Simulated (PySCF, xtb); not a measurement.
One start, two levels: Al2Cl2, start arrangement: both ligands on one centre, atom Al1.

```xyz
4

Al    -0.0147    -0.0311    -0.0328
Al     0.7332     1.5541     1.6358
Cl    -0.4612     0.6592    -2.1056
Cl    -0.2573    -2.1822     0.5025
```
Charge 0, spin multiplicity 1.

With GFN2-xTB in xtb 6.7.1 the first stationary point (first-order saddle, 59i cm⁻¹; C2v, probably held by the symmetry of the start) lies 39.90 kJ/mol below the start; after following the imaginary mode down by a further 78.0 kJ/mol, the atoms rearrange to a network that is planar, 3 bonds (2 Al with 2 neighbours, 2 Cl with 1 neighbour), SMILES [Cl][Al][Al][Cl]; point group Cs.

Problem. What does PBE-D3(BJ)/def2-SVP, restricted, density fitting as run in PySCF give from the same start?

Solution. A different structure: the first stationary point (minimum) lies 44.7 kJ/mol below the start; the network of the start is kept, and the end is planar, 3 bonds (1 Al with 1 neighbour, 1 Al with 3 neighbours, 2 Cl with 1 neighbour), SMILES [Al][Al]([Cl])[Cl]; point group C2v.
Bonds (Å): Al1–Al2 2.779, Al1–Cl3 2.148, Al1–Cl4 2.148; angles (°): Al2–Al1–Cl3 122.5, Al2–Al1–Cl4 123.5, Cl3–Al1–Cl4 114.0. PBE-D3(BJ): Another start of this set ends 51.6 kJ/mol lower at this level ([Al]1<-[Cl][Al]<-[Cl]1; D2h). Bonds are judged by distance (1.2 times the sum of covalent radii, 1.32 for bridging hydrogen, 1.5 where pieces are held stiffly; atoms across a flat four-ring of two O, N, S or halogen bridges, and doubly bridged s-block atoms, are not joined).
